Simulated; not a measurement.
The numbers below are computed, except where a source is named.
Pu LIX, 36 electrons, occupied as [Kr].

Code: a radial shooting solver on a logarithmic mesh with Libxc functionals. Model: non-relativistic Kohn-Sham, LB94 model potential, spin-polarised, spherical densities, point nucleus; relativity is left out, which matters for an element this heavy.

Energy parts (hartree):
kinetic: 24357.1590
electron-nucleus: -52737.8348
Hartree: 4360.8489
(The LB94 potential has no energy functional, so no total or exchange-correlation energy is given.)

Orbitals (lengths in bohr, moments of r in powers of bohr; <r^-3> diverges for s and p1/2; r(90%) holds 90 % of the orbital's charge):
orbital  occ.  eigenvalue (hartree)  <r^-3>  r(90%)       <r^4>
1s          2             -3990.904       -  0.0285   2.995e-07
2s          2             -795.7639       -   0.103  0.00004627
2p          6             -774.9692   30280  0.0911  0.00002860
3s          2             -286.8536       -   0.237    0.001359
3p          6             -276.9415    7158   0.229    0.001166
3d         10             -258.8061    1306   0.205   0.0007258
4s          2             -142.5653       -   0.445     0.01732
4p          6             -138.0503    2473   0.442     0.01665

The highest occupied level is 4p at -3756.5 eV. The density falls to 0.001 e/bohr^3 at r = 0.81 bohr.

Run time: the run behind this needed 0.26 s of wall time on one thread (processor not recorded).
